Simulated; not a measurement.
C3H8SSi can be A, `C=C(C)S[SiH3]`, or B, `CC[Si]SC`.

Computed with an electronic-structure code on PBE0-D4/def2-TZVP structures; ΔE is electronic, products minus reactants. CCSD(T)/CBS is the MP2 limit (def2-TZVPP, def2-QZVPP) plus CCSD(T) − MP2 in def2-TZVPP, frozen cores. Functionals use def2-TZVPP. B3LYP here is the variant with VWN-RPA as its local correlation; programs differ in this. Each species was taken in one conformer, which may not be the lowest.

Which isomer does CCSD(T)/CBS put lower? Give the gap. (An estimate is asked.)

Computed: A, by 19.9 kJ/mol.

Give E(B) − E(A) in kJ/mol with B2PLYP, r2SCAN-D4, CCSD/def2-TZVPP, PBE0-D4, HF/def2-TZVPP, B3LYP, CCSD(T)/def2-TZVPP. (Estimate.)

The calculation gave: B2PLYP 21.2, r2SCAN-D4 21.1, CCSD/def2-TZVPP 20.2, PBE0-D4 10.7, HF/def2-TZVPP 42.9, B3LYP 17.7, CCSD(T)/def2-TZVPP 19.7. None reverses the order clearly.

Largest T1 diagnostic: 0.014.

From PBE to PBE0 (25 % exact exchange), in def2-TZVPP and without D4, E(B) − E(A) moves by +5.5 kJ/mol. In def2-TZVPP, CCSD(T) changes the Hartree–Fock value by −23.1 kJ/mol (the triples alone add −0.5 kJ/mol) and MP2 changes it by −16.2 kJ/mol.

Wall-clock times of runs on species here (13 atoms): PBE0-D4/def2-TZVPP single point (2 runs), 3.3 to 4.5 s each; CCSD(T)/def2-TZVPP single point (2 runs), 3.3 to 4.2 min each. They ran on 4 threads of Arm Neoverse V1 or Arm Neoverse V2. The hosts were shared, so the times are rough. The program was a development build.
